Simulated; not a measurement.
```yaml
crystal:
  periodic: [false, false, false]
  atoms:
    - {symbol: N, position_ang: [-0.005168, -1.797369, -0.298055]}
    - {symbol: Ga, position_ang: [-1.750006, -1.003983, 0.302568]}
    - {symbol: N, position_ang: [-1.554201, 0.902020, -0.300419]}
    - {symbol: Ga, position_ang: [1.745206, -1.013486, 0.298992]}
    - {symbol: N, position_ang: [1.558513, 0.893992, -0.302285]}
    - {symbol: Ga, position_ang: [0.005403, 2.018659, 0.295839]}
    - {symbol: H, position_ang: [-0.007374, -2.754824, 0.062643]}
    - {symbol: H, position_ang: [-0.006563, -1.920153, -1.312193]}
    - {symbol: H, position_ang: [-2.872807, -1.649126, -0.605084]}
    - {symbol: H, position_ang: [-1.772409, -1.015475, 1.870727]}
    - {symbol: H, position_ang: [-1.660408, 0.961431, -1.314689]}
    - {symbol: H, position_ang: [-2.382135, 1.383680, 0.059243]}
    - {symbol: H, position_ang: [2.862492, -1.663854, -0.611727]}
    - {symbol: H, position_ang: [1.771184, -1.026150, 1.867094]}
    - {symbol: H, position_ang: [1.664233, 0.953578, -1.316589]}
    - {symbol: H, position_ang: [2.389235, 1.371032, 0.057093]}
    - {symbol: H, position_ang: [0.006471, 2.050136, 1.863889]}
    - {symbol: H, position_ang: [0.008324, 3.309922, -0.617046]}
basis:
  gaussian: {orbitals: def2-TZVPD}
total_charge: -1
magnetization: {spin_polarized: true, initial_magnetization: 1}
hamiltonian: {xc: pbe0, dispersion: d4}
scf: {omitted_lower_state_checks: [starts]}
output: {orbitals: {seedname: orbitals}}
```

```sh
$ dft run in.yaml --threads 4 --pin off --events-out ev --progress --plain --max-ram 4787MiB
```

Problem. Does this run fit into the memory that it is given?

Solution. No. It has 381 basis functions, and the program plans for 6 GiB where 5 GiB are given.

Timing: the PBE0-D4/def2-TZVPD single point behind this (18 atoms in its input) lasted 8 s of wall time on 4 threads of Arm Neoverse V2. The host was shared with other jobs. The program was a development build.
